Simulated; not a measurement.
U4+, 88 electrons, occupied as [Rn] 5f2.

All-electron calculation, scalar-relativistic Kohn-Sham, r2SCAN, spin-polarised, spherical densities, finite nucleus; open shells are filled with parallel spins first (spin-orbit coupling, left out, can overturn this in heavy ions); meta-GGA in the generalised Kohn-Sham scheme; Fermi nuclear charge, rms radius 5.8571 fm. Program: a radial shooting solver on a logarithmic mesh with Libxc functionals.

Energy parts (eV):
part                       energy
total                  -760890.39
kinetic                 893665.95
electron-nucleus      -1921568.16
Hartree                 279825.76
exchange-correlation    -12813.95

Orbitals (lengths in bohr, moments of r in powers of bohr; <r^-3> diverges for s and p1/2):
[
 {"orbital": "1s up", "occ.": "1", "eigenvalue (eV)": "-116089.4", "<r^-3>": "-", "<1/r>": "122.6", "<r^4>": "1.962e-07", "<r^2>": "0.0002620"},
 {"orbital": "1s down", "occ.": "1", "eigenvalue (eV)": "-116089.4", "<r^-3>": "-", "<1/r>": "122.6", "<r^4>": "1.962e-07", "<r^2>": "0.0002620"},
 {"orbital": "2s up", "occ.": "1", "eigenvalue (eV)": "-21775.17", "<r^-3>": "-", "<1/r>": "28.91", "<r^4>": "0.00002686", "<r^2>": "0.003912"},
 {"orbital": "2s down", "occ.": "1", "eigenvalue (eV)": "-21775.18", "<r^-3>": "-", "<1/r>": "28.91", "<r^4>": "0.00002686", "<r^2>": "0.003912"},
 {"orbital": "2p up", "occ.": "3", "eigenvalue (eV)": "-18106.71", "<r^-3>": "47520", "<1/r>": "24.15", "<r^4>": "0.00002444", "<r^2>": "0.003497"},
 {"orbital": "2p down", "occ.": "3", "eigenvalue (eV)": "-18106.71", "<r^-3>": "47520", "<1/r>": "24.15", "<r^4>": "0.00002444", "<r^2>": "0.003497"},
 {"orbital": "3s up", "occ.": "1", "eigenvalue (eV)": "-5542.310", "<r^-3>": "-", "<1/r>": "10.67", "<r^4>": "0.0009454", "<r^2>": "0.02502"},
 {"orbital": "3s down", "occ.": "1", "eigenvalue (eV)": "-5542.027", "<r^-3>": "-", "<1/r>": "10.67", "<r^4>": "0.0009453", "<r^2>": "0.02502"},
 {"orbital": "3p up", "occ.": "3", "eigenvalue (eV)": "-4520.064", "<r^-3>": "11550", "<1/r>": "9.328", "<r^4>": "0.001128", "<r^2>": "0.02684"},
 {"orbital": "3p down", "occ.": "3", "eigenvalue (eV)": "-4519.771", "<r^-3>": "11550", "<1/r>": "9.328", "<r^4>": "0.001128", "<r^2>": "0.02684"},
 {"orbital": "3d up", "occ.": "5", "eigenvalue (eV)": "-3628.222", "<r^-3>": "1280", "<1/r>": "8.645", "<r^4>": "0.0008734", "<r^2>": "0.02238"},
 {"orbital": "3d down", "occ.": "5", "eigenvalue (eV)": "-3628.003", "<r^-3>": "1280", "<1/r>": "8.645", "<r^4>": "0.0008733", "<r^2>": "0.02238"},
 {"orbital": "4s up", "occ.": "1", "eigenvalue (eV)": "-1449.993", "<r^-3>": "-", "<1/r>": "4.649", "<r^4>": "0.01910", "<r^2>": "0.1156"},
 {"orbital": "4s down", "occ.": "1", "eigenvalue (eV)": "-1449.854", "<r^-3>": "-", "<1/r>": "4.649", "<r^4>": "0.01910", "<r^2>": "0.1156"},
 {"orbital": "4p up", "occ.": "3", "eigenvalue (eV)": "-1114.765", "<r^-3>": "3035", "<1/r>": "4.098", "<r^4>": "0.02647", "<r^2>": "0.1347"},
 {"orbital": "4p down", "occ.": "3", "eigenvalue (eV)": "-1114.670", "<r^-3>": "3034", "<1/r>": "4.097", "<r^4>": "0.02647", "<r^2>": "0.1347"},
 {"orbital": "4d up", "occ.": "5", "eigenvalue (eV)": "-774.7606", "<r^-3>": "306.9", "<1/r>": "3.699", "<r^4>": "0.03341", "<r^2>": "0.1473"},
 {"orbital": "4d down", "occ.": "5", "eigenvalue (eV)": "-774.6458", "<r^-3>": "306.8", "<1/r>": "3.698", "<r^4>": "0.03340", "<r^2>": "0.1473"},
 {"orbital": "4f up", "occ.": "7", "eigenvalue (eV)": "-415.0492", "<r^-3>": "68.36", "<1/r>": "3.352", "<r^4>": "0.03883", "<r^2>": "0.1473"},
 {"orbital": "4f down", "occ.": "7", "eigenvalue (eV)": "-414.8091", "<r^-3>": "68.35", "<1/r>": "3.352", "<r^4>": "0.03876", "<r^2>": "0.1473"},
 {"orbital": "5s up", "occ.": "1", "eigenvalue (eV)": "-353.4799", "<r^-3>": "-", "<1/r>": "2.084", "<r^4>": "0.3503", "<r^2>": "0.5000"},
 {"orbital": "5s down", "occ.": "1", "eigenvalue (eV)": "-352.6349", "<r^-3>": "-", "<1/r>": "2.089", "<r^4>": "0.3481", "<r^2>": "0.4986"},
 {"orbital": "5p up", "occ.": "3", "eigenvalue (eV)": "-250.1948", "<r^-3>": "708.4", "<1/r>": "1.804", "<r^4>": "0.5731", "<r^2>": "0.6336"},
 {"orbital": "5p down", "occ.": "3", "eigenvalue (eV)": "-248.9830", "<r^-3>": "712.8", "<1/r>": "1.808", "<r^4>": "0.5691", "<r^2>": "0.6313"},
 {"orbital": "5d up", "occ.": "5", "eigenvalue (eV)": "-139.7312", "<r^-3>": "58.94", "<1/r>": "1.501", "<r^4>": "1.170", "<r^2>": "0.8805"},
 {"orbital": "5d down", "occ.": "5", "eigenvalue (eV)": "-138.1469", "<r^-3>": "59.40", "<1/r>": "1.505", "<r^4>": "1.166", "<r^2>": "0.8776"},
 {"orbital": "5f up", "occ.": "2", "eigenvalue (eV)": "-40.0224", "<r^-3>": "6.405", "<1/r>": "0.9904", "<r^4>": "7.797", "<r^2>": "2.061"},
 {"orbital": "5f down", "occ.": "0", "eigenvalue (eV)": "-38.2893", "<r^-3>": "6.378", "<1/r>": "0.9867", "<r^4>": "8.117", "<r^2>": "2.093"},
 {"orbital": "6s up", "occ.": "1", "eigenvalue (eV)": "-85.8071", "<r^-3>": "-", "<1/r>": "0.9116", "<r^4>": "7.646", "<r^2>": "2.331"},
 {"orbital": "6s down", "occ.": "1", "eigenvalue (eV)": "-84.3522", "<r^-3>": "-", "<1/r>": "0.9046", "<r^4>": "7.883", "<r^2>": "2.362"},
 {"orbital": "6p up", "occ.": "3", "eigenvalue (eV)": "-59.2428", "<r^-3>": "130.4", "<1/r>": "0.7508", "<r^4>": "15.50", "<r^2>": "3.300"},
 {"orbital": "6p down", "occ.": "3", "eigenvalue (eV)": "-58.1703", "<r^-3>": "127.0", "<1/r>": "0.7437", "<r^4>": "15.98", "<r^2>": "3.349"}
]

The highest occupied level is 5f up at -40.022 eV. The spin density at the nucleus is -2.04 e/bohr^3 (1s 0.05, 2s -0.26, 3s -6.87, 4s 8.69, 5s -31.44, 6s 27.80). The density falls to 0.001 e/bohr^3 at r = 3.42 bohr. For comparison, the ionisation energy in NIST's Atomic Spectra Database is 46 eV (theoretical). In exact Kohn-Sham theory the highest level is minus the ionisation energy, but local and semilocal functionals leave it too shallow, through self-interaction and a potential that decays too fast; potentials with the right tail come closer. Summed over all electrons, <r^2> = 47.39 bohr^2, which gives a Langevin (diamagnetic) susceptibility term of -37.5 x 10^-6 cm^3/mol. Spin moment in Bohr magnetons: 2.

Timing: the calculation behind this took 0.38 s (wall time) on one thread (processor not recorded).
